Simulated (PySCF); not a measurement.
**Nd(ox) at several levels of theory**

Computed with PySCF 2.14.0 (density fitting, no spin-orbit coupling) at the geometry relaxed with PBE0:

```xyz
7
Nd(ox) (singlet in the valence; each metal's 4f electrons, 4 of them, lie in its core potential, out of spins and levels)
Nd    0.0000    0.0000   -0.8977
O     1.3076    0.0000    0.9141
O    -1.3076    0.0000    0.9141
C     0.7909    0.0000    2.1278
C    -0.7909    0.0000    2.1278
O     1.4054    0.0000    3.1593
O    -1.4054    0.0000    3.1593
```

```tsv
level	basis	state	HOMO (eV)	gap (eV)	charge on Nd1 (e)	population of f-type functions on Nd1 (polarisation alone where 4f lies in the core)	dipole about the centre of mass (D)	largest force component (eV/Å)
PBE0	Nd lcecp-0-SVP with ECP50, O def2-SVP, C def2-SVP	singlet	–	–	1.06	0.04	14.72	0.01
PBE	the same	singlet	–	–	0.90	0.03	13.38	1.09
PBE0	Nd lcecp-0-TZVP with ECP50, O def2-TZVP, C def2-TZVP	singlet	–	–	1.23	0.05	15.47	0.33
```

In the lcecp rows the 4f levels are missing from HOMO and gap, and the state counts the valence alone.

Charges are Mulliken's, which hang on the basis. The relaxation used the grid (50, 194), these runs (75, 302) or, all-electron (x2c bases, spin-free X2C Hamiltonian), (99, 590).

Task: What does B3LYP with Nd lcecp-0-SVP with ECP50, O def2-SVP, C def2-SVP give here?

Result: state singlet, charge on Nd1 (e) 1.00, population of f-type functions on Nd1 (polarisation alone where 4f lies in the core) 0.03, dipole about the centre of mass (D) 14.41, largest force component (eV/Å) 0.32. Time: 6.7 s on 2 threads of Arm Neoverse V2, with other jobs on the host, from an already converged density.

An lcecp potential fixes the number of 4f electrons, so in runs with it no electron can move into or out of that shell; real Nd(II) is rare or takes another configuration.
